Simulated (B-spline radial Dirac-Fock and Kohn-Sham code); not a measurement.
**Two-hole binding energies of Lr³⁺**

System: the Lr³⁺ ion in the configuration [Rn] 5f14.

Level of theory: multi-electron Dirac-Fock with separately optimised hole states, Breit and Lamb-shift corrections added in first order; a B-spline atomic structure program. U is the two-hole binding energy less the two single-hole energies, the effective repulsion of the holes after relaxation. Each two-hole energy is an average over J within one jj subconfiguration.

```csv
holes,E(a) (eV),E(b) (eV),E(ab) (eV),U (eV)
1s⁻¹ 3p1/2⁻¹,152989.4,7513.7,160746.7,243.6
1s⁻¹ 3d5/2⁻¹,152989.4,4911.6,158054.7,153.7
2s⁻¹ 2p1/2⁻¹,30124.3,29135.0,?,?
2p1/2⁻²,29135.0,29135.0,58814.1,544.1
2s⁻¹ 2p3/2⁻¹,30124.3,22390.1,52840.0,325.7
2p3/2⁻²,22390.1,22390.1,45139.4,359.3
2s⁻¹ 3p1/2⁻¹,30124.3,7513.7,37811.0,173.0
2p3/2⁻¹ 3s⁻¹,22390.1,7966.8,30510.1,153.2
2p3/2⁻¹ 3d5/2⁻¹,22390.1,4911.6,27449.6,147.9
3p1/2⁻²,7513.7,7513.7,15155.9,128.5
3p1/2⁻¹ 3p3/2⁻¹,7513.7,5902.4,13520.2,104.1
4d3/2⁻¹ 4d5/2⁻¹,1227.2,1149.3,2418.7,42.2
4d5/2⁻²,1149.3,1149.3,2339.6,41.0
5d3/2⁻²,211.7,211.7,445.2,21.8
```

Question: Give the missing two-hole energy and U.

Answer: E(ab) = 59649.0 eV and U = 389.7 eV.

Values without a named source are computed, but for edge energies of neutral atoms, which are taken from tables.
